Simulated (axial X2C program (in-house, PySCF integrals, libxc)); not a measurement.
# Levels of AcH⁻ by electron attachment to AcH (EOM-EA-CCSD)

Computed with an axial X2C code built on PySCF integrals: two-component X2C with atomic mean-field Coulomb and Gaunt terms, Gaussian nuclei, basis Ac dyall-cv3z, H dyall-av3z with contracted cores.

R = 2.135 Å (near the PBE0 minimum at charge 0 of the determinant lowest at the starting distance; the state shown can have its own minimum elsewhere).

Hartree–Fock spinors of AcH (one of each Kramers pair; a window near the gap, which can cut inner shells):

| ω | occupied | ε (eV) | character |
| --- | --- | --- | --- |
| 1/2 | yes | -31.61 | 97% Ac p |
| 1/2 | yes | -24.33 | 92% Ac p, 3% H s, 3% H p |
| 3/2 | yes | -24.19 | 98% Ac p |
| 1/2 | yes | -9.89 | 59% H s, 20% Ac d, 9% Ac s |
| 1/2 | yes | -5.18 | 62% Ac s, 15% Ac d, 11% Ac p |
| 1/2 | no | 0.24 | 91% Ac p, 7% Ac d |
| 3/2 | no | 0.39 | 96% Ac p, 4% Ac d |
| 1/2 | no | 0.47 | 82% Ac p, 16% Ac d |
| 3/2 | no | 1.23 | 98% Ac d |
| 5/2 | no | 1.29 | 99% Ac d |
| 1/2 | no | 1.33 | 56% H s, 37% Ac s, 3% H p |

Levels of AcH⁻ obtained by attaching an electron to AcH:

| Ω | binding energy (eV) | above lowest (cm⁻¹) | attached spinor | one-particle weight |
| --- | --- | --- | --- | --- |
| 1/2 | 0.222 | 0 | 63% Ac pπ, 14% Ac pσ, 13% Ac dπ | 0.92 |
| 3/2 | 0.025 | 1582 | 51% Ac pπ, 31% Ac dδ, 18% Ac dπ | 0.90 |
| 3/2 | -0.043 | 2135 | 58% Ac pπ, 36% Ac dδ | 0.91 |
| 1/2 | -0.062 | 2288 | 57% Ac pσ, 20% Ac pπ, 18% Ac dσ | 0.94 |
| 5/2 | -0.180 | 3242 | 99% Ac dδ | 0.87 |
| 1/2 | -0.390 | 4931 | 72% Ac dπ, 16% Ac pπ, 10% H pπ | 0.91 |
| 3/2 | -0.480 | 5662 | 69% Ac dπ, 17% Ac pπ, 9% H pπ | 0.91 |
| 1/2 | -1.069 | 10406 | 46% H sσ, 45% Ac sσ | 0.96 |
| 1/2 | -1.395 | 13034 | 62% Ac pσ, 17% Ac pπ, 10% Ac dσ | 0.94 |

(1) Take the first Ω = 1/2 and Ω = 3/2 rows of π character: how far apart are they, and which lies lower?

Negative binding energies belong to unbound states, resonances or levels that the basis set holds; within some tenths of an eV of zero the sign is not settled.

This point took 30 s on 1 thread of Arm Neoverse N1 (shared host).

Reference electrons by ω block (each with its −ω partner): 1/2: 26, 3/2: 13, 5/2: 5, 7/2: 1. 12 electrons of AcH correlated (inner shells frozen), 92 natural virtual spinors (a truncated set); levels can be off by some tenths of an eV. Roots sought by Ω: (1/2: 5, 3/2: 4, 5/2: 2, 7/2: 1); the list ends where they run out and leaves out roots under 60 % one-particle weight. The solver can skip a root, and states that need a further excitation, which the method places far too high, are missing though they may lie low or lowest. T1 of the reference 0.025 (Lee–Taylor). Number of frozen shells: Ac 5 s, 4 p, 3 d, 1 f; H none. Large amplitudes in the reference (orbital relaxation or multireference character) lower the reliability.

## Answers

(1) E(3/2) − E(1/2) = 1582 − 0 = 1582 cm⁻¹ at EOM-EA-CCSD: regular, Ω = 1/2 lower. Splittings at this level can be off by ten to twenty per cent.
